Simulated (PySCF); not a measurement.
Computed with ωB97X-D3(BJ)/def2-TZVP // PBE0-D3(BJ)/def2-SVP run with PySCF. Isolated molecules, 0 K electronic values unless said otherwise. One relaxed conformer stands for a flexible species; it need not be the lowest. Delta-SCF ions had no search for a lower state. Excitations are Tamm–Dancoff values on a coarser integration grid. The basis has no diffuse functions, so Rydberg states are missing or too high.

Reference species (SMILES): `[SiH3][Si]([SiH2]Br)([SiH3])[SiH3]` (Si–Si–Si–Br torsion 59°) (neutral, multiplicity 1).

```
Quantity                                   Result
--------------------------------------  ---------
HOMO–LUMO gap                            10.91 eV
HOMO                                    -10.02 eV
vertical ionisation energy (Delta-SCF)    9.69 eV
T1 excitation (TDA)                       5.40 eV
```

Changed species: `[SiH3][Si]([SiH2]C#N)([SiH3])[SiH3]` (one H of a SiH3 unit replaced by cyano; the reference has one H of a SiH3 unit replaced by bromo).

Question: What does the change do to the HOMO–LUMO gap, HOMO, vertical ionisation energy (Delta-SCF) and T1 excitation (TDA)?

Answer: the HOMO–LUMO gap rises by 0.60 eV, to 11.51 eV; the HOMO falls by 0.51 eV, to -10.53 eV; the vertical ionisation energy (Delta-SCF) rises by 0.41 eV, to 10.10 eV; the T1 excitation (TDA) rises by 0.33 eV, to 5.73 eV.
